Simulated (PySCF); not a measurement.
Al2(mu-H)2(Me)4, C₄H₁₄Al₂, singlet (GFN2-xTB optimised geometry):

```
20

Al    -0.188     0.186     0.000
Al     1.869    -0.219     1.745
H      1.621     0.186     0.000
C     -0.910    -1.374    -0.992
H     -1.303    -2.146    -0.320
H     -0.148    -1.865    -1.610
H     -1.729    -1.098    -1.666
C     -0.667     2.111     0.000
H     -1.688     2.342     0.322
H     -0.520     2.627    -0.955
H      0.005     2.596     0.723
H      0.060    -0.220     1.744
C      2.366    -2.139     1.726
H      2.245    -2.666     2.678
H      3.384    -2.353     1.382
H      1.688    -2.627     1.011
C      2.575     1.337     2.754
H      1.805     1.811     3.376
H      2.961     2.123     2.094
H      3.395     1.063     3.427
```

Calculation: CAM-B3LYP/def2-SVP run with PySCF 2.14.0.

**Question.** What are the frontier orbital energies and the dipole moment?

**Answer.** HOMO-2 -9.62 eV, HOMO-1 -9.29 eV, HOMO -9.07 eV, LUMO 0.91 eV, LUMO+1 1.53 eV; dipole moment 0.00 D.

On the same geometry PBE/def2-SVP run with PySCF 2.14.0 gives HOMO-2 -6.95 eV, HOMO-1 -6.62 eV, HOMO -6.42 eV, LUMO -0.87 eV, LUMO+1 -0.29 eV; dipole moment 0.00 D.

Meta-Löwdin charges at CAM-B3LYP/def2-SVP: Al1 0.68, Al2 0.68, H3 -0.16, C4 -0.58, H5 0.11, H6 0.11, H7 0.11, C8 -0.58, H9 0.11, H10 0.11, H11 0.11, H12 -0.16, C13 -0.58, H14 0.11, H15 0.11, H16 0.11, C17 -0.58, H18 0.11, H19 0.11, H20 0.11.
